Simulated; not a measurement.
Values are calculated unless marked as measured or tabulated.
The rhenium ion Re+, configuration [Xe] 4f14 5d5 6s1.

Level of theory: scalar-relativistic Kohn-Sham, LDA (Slater exchange, Perdew-Wang correlation), spin-unpolarised, spherical densities, point nucleus (a radial shooting solver on a logarithmic mesh with Libxc functionals).

Energy parts (eV):
total: -453947.24
kinetic: 501625.00
electron-nucleus: -1123457.28
Hartree: 176607.85
exchange-correlation: -8722.81

Orbitals (lengths in bohr, moments of r in powers of bohr):
1s: occ. 2; eigenvalue (eV) -71615.74; <r^2> 0.0004483
2s: occ. 2; eigenvalue (eV) -12424.47; <r^2> 0.006882
2p: occ. 6; eigenvalue (eV) -10847.24; <r^2> 0.005711
3s: occ. 2; eigenvalue (eV) -2882.046; <r^2> 0.04463
3p: occ. 6; eigenvalue (eV) -2417.074; <r^2> 0.04545
3d: occ. 10; eigenvalue (eV) -1889.216; <r^2> 0.03766
4s: occ. 2; eigenvalue (eV) -606.9734; <r^2> 0.2194
4p: occ. 6; eigenvalue (eV) -454.4057; <r^2> 0.2501
4d: occ. 10; eigenvalue (eV) -263.0170; <r^2> 0.2899
4f: occ. 14; eigenvalue (eV) -50.4363; <r^2> 0.4193
5s: occ. 2; eigenvalue (eV) -93.3546; <r^2> 1.204
5p: occ. 6; eigenvalue (eV) -55.0726; <r^2> 1.653
5d: occ. 5; eigenvalue (eV) -13.2073; <r^2> 4.082
6s: occ. 1; eigenvalue (eV) -12.9939; <r^2> 9.133

The highest occupied level is 6s at -12.994 eV. The density falls to 0.001 e/bohr^3 at r = 4.23 bohr. For comparison, the ionisation energy in NIST's Atomic Spectra Database is 16.6 eV (semi-empirical). In exact Kohn-Sham theory the highest level is minus the ionisation energy, but local and semilocal functionals leave it too shallow, through self-interaction and a potential that decays too fast; potentials with the right tail come closer. Summed over all electrons, <r^2> = 53.37 bohr^2, which gives a Langevin (diamagnetic) susceptibility term of -42.3 x 10^-6 cm^3/mol.

Beside tabulated values, note that spin-unpolarised runs miss the spin-polarisation part of the exchange energy of open shells.

Run time: the calculation behind this took 0.16 s on one thread (processor not recorded).
